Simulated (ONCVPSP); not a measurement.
## Al: ONCV pseudisation with PBE, non-relativistic reference atom.

- Element: aluminium (Al)
- Generator: ONCVPSP 4.0.1
- Type: optimised norm-conserving Vanderbilt (ONCV)
- Functional: PBE
- Relativity: non-relativistic
- Frozen core: [Ne]
- Valence charge: 3
- Reference configuration: 3s1.75 3p1.25
- Partial waves: 3s: rc 1.45 bohr, ncon 4, nbas 9, qcut 4.3 1/bohr, 2 projectors, debl 1.1 Ha; 3p: rc 2.40 bohr, ncon 3, nbas 6, qcut 3 1/bohr, 3 projectors, debl 0.6 Ha; d scattering state at 0.33 Ha: rc 1.80 bohr, ncon 4, nbas 8, qcut 5.1 1/bohr, 2 projectors, debl 4 Ha
- Local potential: polynomial inside 1.35 bohr (lpopt 5, dvloc0 -1 Ha)
- Core correction: Teter function, fcfact 2, rcfact 1.75

All-electron outer shells of the reference configuration (PBE, non-relativistic, ld1.x):

| shell | level (eV) | outermost node (bohr) | outermost maximum (bohr) |
| --- | --- | --- | --- |
| 2s | -108.18 | 0.17 | 0.50 |
| 2p | -70.15 | – | 0.43 |
| 3s | -7.95 | 0.80 | 2.09 |
| 3p | -2.89 | 0.82 | 2.61 |

(1) Does this generation succeed?

Answers

(1) No. ONCVPSP 4.0.1 stopped with "optimize: ERROR ps0norm > uunorm, code will stop": the continuity conditions at rc already need more norm inside rc than the all-electron wave has, so norm conservation cannot be met. It happened in the s channel.

Run time: the ONCVPSP run behind this lasted 0.27 s of wall time on one thread (processor not recorded).
